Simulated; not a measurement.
Reactions of C$_{3}$H$_{8}$AlCl (`C[CH](C)[AlH][Cl]`).

Program: an electronic-structure code. Geometries: PBE0-D4/def2-TZVP. ΔE: electronic, gas phase. CCSD(T)/CBS is the MP2 limit (def2-TZVPP, def2-QZVPP) plus CCSD(T) − MP2 in def2-TZVPP, frozen cores. This one scheme is used for every species. DFT in def2-TZVPP. B3LYP here is the variant with VWN-RPA as its local correlation; programs differ in this. One conformer a species, not always the lowest. Close contacts that the SMILES don't draw, and that count in the energies: Al···F 2.02 Å in `FC[SiH2][AlH][Cl]`.

| reaction | B3LYP-D4 (eV) | HF/CBS(def2) (eV) | B2PLYP (eV) | CCSD(T)/CBS(def2) (eV) |
| --- | --- | --- | --- | --- |
| `C[CH](C)[AlH][Cl]` + `FC[SiH2]CF` → `FC[SiH2][AlH][Cl]` + `CC(C)CF` | -0.41 | -0.40 | -0.43 | -0.51 |
| `C[CH](C)[AlH][Cl]` + H₂O → `[OH][AlH][Cl]` + `CCC` | -1.70 | -1.92 | -1.78 | -1.66 |
| `C[CH](C)[AlH][Cl]` + `CON` → `C[O][AlH][Cl]` + `CC(C)N` | -3.19 | -3.49 | -3.29 | -3.30 |
| `C[CH](C)[AlH][Cl]` + `CC(C)N` → `CC(C)[NH][AlH][Cl]` + `CCC` | -1.25 | -1.34 | -1.27 | -1.22 |
| `C[CH](C)[AlH][Cl]` + `CO[SiH](C)C` → `C[SiH](C)[AlH][Cl]` + `COC(C)C` | 1.44 | 1.52 | 1.48 | 1.46 |
| `C[CH](C)[AlH][Cl]` + `CCCC(C)(C)C` → `CC(C)(C)[CH2][AlH][Cl]` + `CCC(C)C` | -0.18 | -0.16 | -0.17 | -0.20 |

Largest T1 diagnostic: 0.012, for `FC[SiH2][AlH][Cl]`.

Wall times of runs on species here (3 to 23 atoms): PBE0-D4/def2-TZVPP single point (17 runs), 0.2 to 21 s each on 2 to 4 threads, plus one NVIDIA H100 GPU for 4 of the runs; PBE0-D4/def2-TZVP vibrational analysis (10 runs), 0.8 s to 3.8 min each on 2 to 4 threads. They ran on various AMD EPYC and Arm Neoverse processors (where recorded). Some hosts and some GPUs were shared, and the program was a development build.
